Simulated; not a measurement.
CdI (SMILES [Cd+][I]), charge +1, singlet, at a GFN2-xTB geometry (such geometries of metal compounds can be far from the true shape) (core potentials on Cd, I).

The program was given this input:
Input:
```yaml
crystal:
  periodic: [false, false, false]
  atoms:
    - {symbol: Cd, position_ang: [-0.00000000, -0.00000000, -1.34136029]}
    - {symbol: I, position_ang: [0.00000000, 0.00000000, 1.21481687]}
basis:
  gaussian:
    orbitals: def2-TZVP
hamiltonian:
  xc: b3lyp
total_charge: 1
```

**Question.** Give the total energy at the level the program with B3LYP/def2-TZVP.

**Answer.** -465.3575 Eh

**Question.** What is the computed number of basis functions (B3LYP/def2-TZVP)?

**Answer.** 90
